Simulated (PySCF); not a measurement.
# Two-component Hartree-Fock for Db⁷⁸⁺ (dubnium, charge +78)

Start: [Ar] 3d9; 3d3/2 filled at m_j = -3/2, -1/2, +1/2, +3/2; 3d5/2 filled at m_j = -3/2, -1/2, +1/2, +3/2, +5/2. Calculated with PySCF 2.14 in an uncontracted even-tempered set (15 s from 31 bohr⁻², ratio 2.8; 13 p from 41 bohr⁻², ratio 2.8; 8 d from 41 bohr⁻², ratio 2.8; 3 f from 140 bohr⁻², ratio 3): generalised Hartree-Fock with the X2C-1e Hamiltonian and a Gaussian nucleus; one run each with spin-orbit coupling (SO) switched off, then screened by Boettger's factors.

| spinor shell | electrons | ε, spin-free (eV) | ε, screened SO (eV) | weight of nominal j (screened SO) | rms radius, screened SO (bohr) |
| --- | --- | --- | --- | --- | --- |
| 1s1/2 | 2 | -167876.3 | -167692.1 | 1.000 | 0.0122 |
| 2s1/2 | 2 | -37945.6 | -37888.0 | 1.000 | 0.0498 |
| 2p1/2 | 2 | -31125.7 | -36918.2 | 1.000 | 0.0411 |
| 2p3/2 | 4 | -31125.7 | -29310.9 | 1.000 | 0.0524 |
| 3s1/2 | 2 | -13960.0 | -13943.7 | 1.000 | 0.126 |
| 3p1/2 | 2 | -12057.6 | -13522.7 | 1.000 | 0.118 |
| 3p3/2 | 4 | -12057.6 | -11579.2 | 1.000 | 0.140 |
| 3d3/2 | 4 | -10780.3 | -10997.8 | 1.000 | 0.119 |
| 3d5/2 | 5 | -10780.3 | -10631.8 | 1.000 | 0.124 |

```csv
quantity,spin-free,screened SO
E (hartree),-33046.30117,-33262.42914
M_J,5/2,5/2
⟨J²⟩,8.750,8.750
⟨L²⟩,6.000,6.328
⟨S²⟩,0.750,1.079
```

Each row is a mean over spinors that exchange with the open shell spreads, by up to 40.446 eV (3p3/2).

Breit and QED terms are absent; they matter most for the inner s and p1/2 levels.

Densities and radii are taken from the X2C orbitals without a picture-change correction, which distorts them close to the nucleus.

Without spin-orbit coupling the j labels of p, d and f shells carry no meaning; the spin-free column gives the mean over the occupied spinors of each nl shell.

Run times: two timed runs behind this took 7.5 s of wall time each, on one thread of Arm Neoverse V1. The hosts were shared with other jobs. Work shared with other runs, such as the integrals, isn't counted.
